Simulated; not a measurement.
Kinetic energies: the exact non-interacting value of the Kohn-Sham orbitals and orbital-free approximations, as 100 (|E| - |E exact|)/|E exact|, negative where the magnitude is too small. Species: Tb4+ [Xe] 4f7; Mg+ [Ne] 3s1; Cl16+ 1s1; B+ [He] 2s2; Kr [Kr]. Calculated with a radial shooting solver on a logarithmic mesh with Libxc functionals: non-relativistic Kohn-Sham, LDA (Slater exchange, Perdew-Wang correlation), spin-polarised, spherical densities, point nucleus. Every spin shell is full or empty, so the densities are truly spherical. Functionals are evaluated on that one density, not self-consistently.

functional,Tb4+,Mg+,Cl16+,B+,Kr
exact (hartree),11215.2,198.278,143.760,23.8770,2747.81
Thomas-Fermi,-4.97,-7.95,-8.25,-10.39,-5.88
von Weizsacker,-61.92,-33.78,0.00,-8.33,-53.72
TF + vW,+33.11,+58.27,+91.75,+81.28,+40.40
TF + vW/9,-0.74,-0.59,+2.86,-0.20,-0.73
TF + vW/5,+2.65,+5.30,+11.75,+7.94,+3.38
LC94,-0.01,+0.04,+2.34,-0.20,+0.03
APBEK,+0.02,+0.18,+2.18,-0.18,+0.10
revAPBEK,+0.18,+0.60,+3.07,+0.62,+0.32
Perdew 92,-0.73,-0.57,+2.88,-0.18,-0.72
Pearson,-0.92,-2.01,-2.24,-4.41,-1.07
LKT,+17.26,+34.06,+62.75,+52.67,+21.72
PG1,+13.48,+27.83,+55.45,+45.33,+17.15
DePristo-Kress,-0.21,-0.09,+3.06,-1.63,-0.09
Ernzerhof,-0.50,+0.20,+6.82,+1.81,-0.40

Run times: 5 timed runs behind this needed 0.03 to 0.22 s of wall time each (median 0.09 s), on one thread (processor not recorded).
